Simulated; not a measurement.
Reaction (formal exchange of groups at a C–Ge bond): `[GeH3][c]1ccccc1` + `CC(=O)CC=O` → `CC(=O)CC(=O)c1ccccc1` + GeH₄

Computed with an electronic-structure code on PBE0-D4/def2-TZVP structures; ΔE is electronic, products minus reactants. CCSD(T)/CBS is the MP2 limit (def2-TZVPP, def2-QZVPP) plus CCSD(T) − MP2 in def2-TZVPP, frozen cores. Functionals use def2-TZVPP. For Ge outer-core shells are correlated without core-valence functions, which leaves a few kJ/mol of doubt a bond. Scalar relativity is left out up to krypton. Each species was taken in one conformer, which may not be the lowest.

CCSD(T)/CBS gives -22.3 kJ/mol.

Another level gave -26.3 kJ/mol. Which?
A. r2SCAN-D4/def2-TZVPP
B. PBE0/def2-TZVPP
C. PBE0-D4/def2-TZVPP
D. HF/def2-TZVPP

B. PBE0 -26.3, PBE0-D4 -31.7, r2SCAN-D4 -35.7, HF/def2-TZVPP -16.2 kJ/mol.

Largest T1 diagnostic among the species: 0.015.

The D4 term adds −8.2 kJ/mol with B3LYP and −5.4 kJ/mol with PBE0; it sums over pairs of atoms, weighted by their polarisabilities, and B3LYP, whose exchange is more repulsive, gets the larger term. In def2-TZVPP, CCSD(T) changes the Hartree–Fock value by −7.6 kJ/mol (the triples alone add −3.7 kJ/mol) and MP2 changes it by −6.7 kJ/mol.

B3LYP here is the variant with VWN-RPA as its local correlation; programs differ in this.

CCSD(T)/CBS has its own doubt, a few kJ/mol and more with outer-core shells, so smaller differences from it don't rank the levels.

Wall times of runs on species here (5 to 22 atoms): PBE0-D4/def2-TZVPP single point (4 runs), 0.7 to 8 s each on 2 to 4 threads, plus one NVIDIA H100 GPU for 2 of the runs; PBE0-D4/def2-TZVP vibrational analysis (3 runs), 17 s to 3.5 min each on 2 to 4 threads, plus one NVIDIA H100 GPU for one of the runs. They ran on AMD EPYC 7R13 or Intel Xeon 6975P-C (where recorded). Some hosts and some GPUs were shared with other jobs. The program was a development build.
